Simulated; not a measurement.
CH₃Cl₂InS (`C[S][In]([Cl])[Cl]`) at its PBE0-D4/def2-TZVP geometry, where that method's forces vanish. Total charge 0; spin multiplicity 1. In: def2 effective core potential.

```
atom    x (Å)    y (Å)    z (Å)
  C1  -0.6329   0.5653   1.2552
  S2  -0.8602   1.0292  -0.4919
 In3   0.5926  -0.4862  -1.5446
 Cl4   1.7855  -1.9845  -0.2377
 Cl5   0.9373  -0.6063  -3.8202
  H6   0.3961   0.7100   1.5779
  H7  -1.2801   1.2352   1.8216
  H8  -0.9383  -0.4627   1.4397
```

Q: For each bond, give half the difference of the two atoms' forces along it (eV/Å; positive pushes the atoms apart) under PBE-D4, r2SCAN-D4, B3LYP-D4, ωB97M-V in def2-TZVPP. (Estimate.)

A: Computed: 
```csv
bond,length (Å),PBE-D4,r2SCAN-D4,B3LYP-D4,ωB97M-V
C1–S2,1.822,0.13,0.18,0.29,0.16
C1–H6,1.088,0.09,-0.05,-0.09,-0.08
C1–H7,1.090,0.12,-0.04,-0.10,-0.08
C1–H8,1.088,0.09,-0.05,-0.09,-0.08
S2–In3,2.348,0.11,0.01,0.09,-0.07
In3–Cl4,2.319,0.18,0.05,0.18,-0.02
In3–Cl5,2.305,0.16,0.04,0.17,0.01
```

B3LYP here is the variant with VWN-RPA as its local correlation; programs differ in this.

Wall times of runs on this molecule (8 atoms): PBE-D4/def2-TZVPP single point, 2.8 s; B3LYP-D4/def2-TZVPP single point, 6.5 s; wB97M-V/def2-TZVPP single point, 15 s; PBE0-D4/def2-TZVP vibrational analysis, 2.8 min. They ran on 4 threads of Arm Neoverse V2. The hosts were shared, and the program was a development build.
